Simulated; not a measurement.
Values are calculated unless marked as measured or tabulated.
All-electron atom: the tellurium ion Te2+ in [Kr] 4d10 5s2 5p2. Level of theory: Dirac Kohn-Sham, BLYP, spin-unpolarised, spherical densities, point nucleus; open shells are shared between the two j in proportion to 2j + 1 (a radial shooting solver on a logarithmic mesh with Libxc functionals).

X-ray form factor f0, the Fourier transform of the density (f0(0) = 50):

sin(theta)/lambda (1/angstrom),f0 (electrons)
0.05,49.277
0.1,47.328
0.15,44.650
0.2,41.730
0.25,38.868
0.3,36.185
0.4,31.429
0.5,27.453
0.6,24.242
0.8,19.809
1,16.992
1.25,14.228
1.5,11.732
2,7.943

Time and hardware: the calculation behind this needed 0.2 s on one thread (processor not recorded).
